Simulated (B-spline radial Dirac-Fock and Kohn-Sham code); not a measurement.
# Fr¹³⁺: scattering cross sections and density moments

System: the Fr¹³⁺ ion, [Xe] 4f14 5d6.

The computed values come from a radial atomic solver: Dirac-Fock orbitals of the configuration average with a finite nucleus.

- Sum of ⟨r⟩: 27.61 bohr
- Sum of ⟨r²⟩: 17.68 bohr²
- Sum of ⟨1/r⟩: 704.57 per bohr
- Langevin diamagnetic susceptibility: -14.0 × 10⁻⁶ cm³/mol
- Lamb shielding (α²/3)Σ⟨1/r⟩: 12510 ppm

Coherent scattering is the Thomson cross section weighted by f₀², without anomalous dispersion; incoherent scattering is Klein-Nishina weighted by S. The Lamb formula is the non-relativistic shielding expression. Electron correlation is left out.

| hν (keV) | coherent (b) | incoherent (b) | incoherent per electron (b) |
| --- | --- | --- | --- |
| 5 | 2859 | 4.182 | 0.0565 |
| 17.4793 | 1067 | 15.97 | 0.216 |
| 20 | 908.1 | 17.52 | 0.237 |
| 30 | 537.1 | 22.20 | 0.300 |
| 100 | 84.85 | 29.54 | 0.399 |
| 200 | 25.20 | 27.32 | 0.369 |
| 500 | 4.648 | 20.73 | 0.280 |
| 1000 | 1.222 | 15.43 | 0.208 |

Incoherent scattering overtakes coherent scattering between 100 and 200 keV.
